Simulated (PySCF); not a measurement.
Rigid-rotor lines calculated for a species of formula C5H5F3 (commonest isotopes; PBE0-D3(BJ)/def2-SVP geometry optimisation, gas phase in PySCF), labelled J(Ka,Kc):

| transition | MHz |
| --- | --- |
| 2(1,1) ← 1(1,0) | 4005.2 |
| 1(1,1) ← 0(0,0) | 5566.9 |
| 1(0,1) ← 0(0,0) | 1992.5 |
| 2(0,2) ← 1(0,1) | 3984.9 |
| 2(1,2) ← 1(1,1) | 3964.7 |

(1) Find the rotational constants.

(2) What moments of inertia, asymmetry and inertial defect follow?

(3) Which dipole components do these lines need?

(4) Where do these fall, and of which type are they? 2(2,1) ← 2(1,2); 2(2,1) ← 1(1,0); 2(2,0) ← 2(1,1); 1(1,1) ← 1(0,1); 1(1,0) ← 0(0,0); 2(1,1) ← 1(0,1); 2(2,1) ← 1(1,1); 2(2,1) ← 2(1,1).

(5) Which structure gave them?

## Answers

(1) 1(0,1) ← 0(0,0) is B + C, 2(1,1) ← 1(1,0) is 3B + C and 2(1,2) ← 1(1,1) is B + 3C, so B − C is half the difference of the last two, 20.2 MHz. 1(1,1) ← 0(0,0) is A + C. A = 4580.8, B = 1006.4, C = 986.1 MHz.

(2) I = 505379 MHz·u·Å² over each constant: Ia = 110.32, Ib = 502.17, Ic = 512.51 u·Å²; κ = (2B − A − C)/(A − C) = -0.989 (near-prolate asymmetric top); Δ = Ic − Ia − Ib = -99.99 u·Å².

(3) μa and μb (a-type: ΔKa even, ΔKc odd; b-type: both odd). The calculation gives |μa| = 2.86 D, |μb| = 0.53 D, |μc| = 0.52 D.

(4) 
```json
{"transition": "1(1,1) ← 1(0,1)", "MHz": "3574", "type": "c", "branch": "Q"}
{"transition": "1(1,0) ← 0(0,0)", "MHz": "5587", "type": "c", "branch": "R"}
{"transition": "2(1,1) ← 1(0,1)", "MHz": "7600", "type": "c", "branch": "R"}
{"transition": "2(2,1) ← 2(1,1)", "MHz": "10723", "type": "c", "branch": "Q"}
{"transition": "2(2,0) ← 2(1,1)", "MHz": "10723", "type": "b", "branch": "Q"}
{"transition": "2(2,1) ← 2(1,2)", "MHz": "10784", "type": "b", "branch": "Q"}
{"transition": "2(2,1) ← 1(1,0)", "MHz": "14729", "type": "b", "branch": "R"}
{"transition": "2(2,1) ← 1(1,1)", "MHz": "14749", "type": "c", "branch": "R"}
```

(5) `CC=C=CC(F)(F)F`, point group C1. Three constants can't fix a structure by themselves; this is the one that was computed:
```
atom  x, y, z in Å
C1    -2.248    0.103    0.995
C2    -1.103    0.880    0.423
C3    -0.054    0.366   -0.164
C4     0.998   -0.152   -0.745
C5     2.234   -0.543    0.003
F6     2.134   -0.309    1.310
F7     2.497   -1.845   -0.159
F8     3.302    0.125   -0.452
H9    -2.111   -0.978    0.860
H10   -3.196    0.399    0.516
H11   -2.352    0.310    2.072
H12   -1.138    1.975    0.510
H13    1.034   -0.333   -1.826
```

Stationary, but not proved a minimum. Constants of a rigid frame at the computed geometry: no zero-point averaging, no centrifugal distortion. A rigid rotor knows nothing of internal rotation, which can split or shift real lines.

Run time: the PBE0-D3(BJ)/def2-SVP geometry optimisation behind this (13 atoms in its input) needed 77 s on one thread of Arm Neoverse V1, with a peak memory of 0.67 GiB. The host was shared with other jobs, which can slow a run.
